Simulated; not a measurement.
Telling isomers of C2H8AlFSi apart by their spectra

These gas-phase data were calculated for one isomer of C2H8AlFSi at B3LYP-D3(BJ)/def2-SVP (harmonic, unscaled wavenumbers; equilibrium rotational constants with average atomic masses):

| Quantity | Value |
| --- | --- |
| rotational constants | 4.498, 1.797, 1.386 GHz |
| all wavenumbers above 1500 cm⁻¹ | 3129, 3120, 3089, 3031, 3023, 2197, 2179, 1968 |

Candidates:

(1) `[CH3][Al]([F])[CH2][SiH3]`, a singlet
(2) `C[SiH2][CH2][AlH][F]`, a singlet

Which structure fits?

Candidate (2). The band at 1968 cm⁻¹ lies where the Al–H stretch is expected; (1) has no mode between 1700 and 2050 cm⁻¹.

The same quantities for all candidates:

```
     rotational constants (GHz)                     wavenumbers above 1500 cm⁻¹  E above the lowest, B3LYP-D3(BJ)/def2-SVP (kcal/mol)
(1)            4.4, 1.509, 1.26  3118, 3099, 3096, 3028, 3019, 2211, 2209, 2204                                                   0.0
(2)         4.498, 1.797, 1.386  3129, 3120, 3089, 3031, 3023, 2197, 2179, 1968                                                   1.3
```

Each candidate is one conformer. Programs: an electronic-structure code.

Timing: 4 timed runs behind this (inputs of 13 atoms) needed 4.4 to 6.3 min of wall time each, on 2 threads of Intel Xeon at 2.5 GHz (Skylake/Cascade Lake). Launch command: `dft run input.yaml --threads 2 --pin off --max-ram 4350MiB --events-out events.jsonl --progress --plain --runs-dir runs`. The hosts were shared with other jobs. The program was a development build.
